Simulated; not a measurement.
trans-[Cr(NH3)2(acac)2]+ (C₁₀H₂₀CrN₂O₄⁺). Charge 1, multiplicity 2. Geometry PBE-D4/def2-SVP; atoms count from 1.

```csv
atom,x (Å),y (Å),z (Å)
Cr1,-0.001,0.000,0.001
N2,1.479,-0.240,-1.460
H3,2.358,0.241,-1.214
H4,1.168,0.137,-2.367
H5,1.704,-1.236,-1.594
N6,-1.480,0.240,1.461
H7,-2.360,-0.239,1.215
H8,-1.703,1.236,1.598
H9,-1.170,-0.139,2.368
O10,-0.445,-1.852,-0.144
C11,-1.480,-2.408,-0.689
C12,-1.615,-3.890,-0.469
C13,-2.415,-1.694,-1.469
C14,-2.266,-0.329,-1.803
C15,-3.216,0.349,-2.749
O16,-1.306,0.407,-1.346
H17,-2.506,-4.311,-0.967
H18,-0.708,-4.406,-0.845
H19,-1.666,-4.104,0.618
H20,-3.253,-2.249,-1.912
H21,-4.010,-0.328,-3.111
H22,-2.654,0.749,-3.618
H23,-3.680,1.226,-2.250
O24,0.444,1.852,0.145
C25,1.480,2.408,0.688
C26,1.615,3.889,0.470
C27,2.417,1.693,1.466
C28,2.266,0.329,1.802
C29,3.218,-0.350,2.748
O30,1.305,-0.407,1.348
H31,2.518,4.307,0.949
H32,1.640,4.108,-0.618
H33,0.719,4.407,0.870
H34,3.256,2.247,1.906
H35,4.016,0.326,3.103
H36,3.675,-1.230,2.251
H37,2.657,-0.742,3.621
```

Single mean-field runs in def2-TZVP are fitted with def2-universal-jkfit. The charge 1 doublet is spin-contaminated (final ⟨S²⟩ up to 1.72, 0.75 for a pure state). The name describes the quartet; other states may take another shape. At PBE0-D4/def2-TZVP a quartet of charge 1 lies 1.08 eV below the doublet, each at its own geometry.

(1) Estimate the Mulliken populations of the heavy atoms from the PBE0/def2-TZVP orbitals of the program.

(2) Where does the spin sit?

(3) And the Mayer bond orders between heavy atoms (over 0.3)?

Answers

(1) 
| atom | charge (e) | spin (α − β) | d electrons |
| --- | --- | --- | --- |
| Cr1 | 0.44 | 1.06 | 4.41 |
| N2 | -0.55 | -0.02 | – |
| N6 | -0.55 | -0.02 | – |
| O10 | -0.37 | 0.01 | – |
| C11 | 0.38 | -0.01 | – |
| C12 | -0.37 | 0.00 | – |
| C13 | -0.45 | 0.02 | – |
| C14 | 0.38 | -0.02 | – |
| C15 | -0.37 | 0.00 | – |
| O16 | -0.37 | -0.01 | – |
| O24 | -0.37 | 0.01 | – |
| C25 | 0.38 | -0.01 | – |
| C26 | -0.37 | 0.00 | – |
| C27 | -0.45 | 0.02 | – |
| C28 | 0.39 | -0.02 | – |
| C29 | -0.37 | 0.00 | – |
| O30 | -0.37 | -0.01 | – |
Mulliken values depend strongly on the basis.

(2) Summed by element: Cr 1.06, N -0.04, H 0.00, O 0.01, C -0.02, of 1 unpaired in all. Largest on single atoms: Cr1 1.06, N2 -0.02, N6 -0.02.

(3) Cr1–N2 0.53 (2.09 Å); Cr1–N6 0.53 (2.09 Å); Cr1–O10 0.68 (1.91 Å); Cr1–O16 0.67 (1.92 Å); Cr1–O24 0.68 (1.91 Å); Cr1–O30 0.67 (1.92 Å); O10–C11 1.31 (1.30 Å); C11–C12 1.00 (1.50 Å); C11–C13 1.37 (1.41 Å); C13–C14 1.36 (1.41 Å); C14–C15 1.00 (1.50 Å); C14–O16 1.32 (1.29 Å); O24–C25 1.31 (1.30 Å); C25–C26 1.00 (1.50 Å); C25–C27 1.37 (1.41 Å); C27–C28 1.36 (1.41 Å); C28–C29 1.00 (1.50 Å); C28–O30 1.32 (1.29 Å).
